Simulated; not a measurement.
Molecule: C₂H₅BBr, net charge 0, doublet state. It need not be the lowest isomer of its formula. SMILES: [CH2]B(C)Br
Structure (B3LYP-D3(BJ)/def2-TZVP minimum search):
```
B
C 1 1.5182
H 2 1.0835 1 123.29
H 2 1.0859 3 114.99 1 -179.99
C 1 1.5601 2 125.69 3 179.87
H 5 1.0915 1 112.93 2 0.86
H 5 1.0942 6 108.37 1 -123.13
H 5 1.0945 6 108.27 7 -114.07
Br 1 1.9543 2 116.37 3 -0.02
```
Charge 0, spin multiplicity 2.

Property: atomisation energy (electronic, to ground-state atoms), in kcal/mol. Valence correlation only, unless marked. UHF or UKS for open shells. No spin-orbit coupling. Frozen are the shells of the preceding noble gas and the d and f shells that filled before the atom's block. No relativistic terms. The coupled-cluster limit lacks core correlation, which all-electron functionals hold. Basis-set limits of correlation are two-point, X^-3; Hartree-Fock from the larger set. The bracket is a focal-point correction in the basis named.

```tsv
level	program	atomisation energy (kcal/mol)
HF/aug-cc-pVDZ	unnamed code	612.9
```

Q: What does RI-MP2/CBS(cc-pVTZ,cc-pVQZ)+[CCSD(T)-MP2]/cc-pVTZ give?

A: 793.8 kcal/mol
